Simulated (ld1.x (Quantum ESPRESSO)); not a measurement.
# PBEsol PAW dataset for Ce (Z = 58), scalar-relativistic all-electron reference.

* Element: Ce (Z = 58)
* Generator: ld1.x (Quantum ESPRESSO) 7.5
* Type: PAW
* Functional: PBEsol
* Relativity: scalar-relativistic
* Frozen core: [Xe]
* Valence charge: 4
* Reference configuration: 4f1 5d1 6s2 6p0
* Partial waves: 6s (bound): rcut 3.45, rcutus 3.90 bohr; 6s channel at 0.15 Ry: rcut 3.45, rcutus 3.90 bohr; 6p (bound, empty): rcut 3.15, rcutus 3.95 bohr; 6p channel at 0.85 Ry: rcut 3.15, rcutus 3.95 bohr; 5d (bound): rcut 2.00, rcutus 2.15 bohr; 5d channel at 1.7 Ry: rcut 2.00, rcutus 2.15 bohr; 4f (bound): rcut 1.50, rcutus 1.80 bohr; 4f channel at 0.6 Ry: rcut 1.50, rcutus 1.80 bohr
* Local potential: all-electron potential smoothed inside 3.05 bohr (lloc = -2)
* Core correction: a·sin(br)/r model core, default radius (ld1.x builds one for every PAW set, though the input has nlcc=.false.)
* Augmentation charge: PSQ, inside the norm-conserving radii

All-electron outer shells of the reference configuration (PBEsol, scalar-relativistic, ld1.x):

| shell | level (eV) | outermost node (bohr) | outermost maximum (bohr) |
| --- | --- | --- | --- |
| 5s | -40.61 | 0.75 | 1.37 |
| 5p | -23.22 | 0.81 | 1.55 |
| 4f | -5.42 | – | 0.71 |
| 6s | -3.77 | 1.82 | 3.72 |
| 5d | -3.07 | 0.92 | 2.18 |
| 6p | -1.33 | 2.15 | 4.84 |

**Question.** Does this generation succeed?

**Answer.** No. ld1.x (Quantum ESPRESSO) 7.5 stopped with "new_paw_hamiltonian: negative rho": the pseudo-density turned negative during the self-consistent test, most likely because a state had been found with a wrong node count and its wave set to zero before. Before that it printed "Warning: n=1, l=0 expected 0 nodes, found 1".

The calculation behind this lasted 1.6 s of wall time on one thread (processor not recorded).
